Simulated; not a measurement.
Input:

Input:
```yaml
crystal:
  periodic: [false, false, false]
  atoms:
    - {symbol: Sb, position_ang: [0.00996895, -0.02853913, 0.00453624]}
    - {symbol: H, position_ang: [-1.73237680, -0.67159349, -0.02717580]}
    - {symbol: H, position_ang: [-0.54625584, 1.56382242, -0.24856653]}
    - {symbol: H, position_ang: [1.77021627, 0.56326655, 0.04439416]}
basis:
  gaussian:
    orbitals: def2-TZVPD
hamiltonian:
  xc: {name: B2GP-PLYP}
magnetization: {spin_polarized: true, initial_magnetization: 2}
correlation: {electrons: outside_noble_gas}
```

**Question.** What final total energy does it print?

**Answer.** -241.56104 Eh (B2GP-PLYP/def2-TZVPD). This is the lowest triplet of SbH₃ found here (unrestricted, ⟨S²⟩ = 2.04), at a planar T-shaped geometry; the molecule's ground state is the pyramidal singlet. The basis has 83 functions.
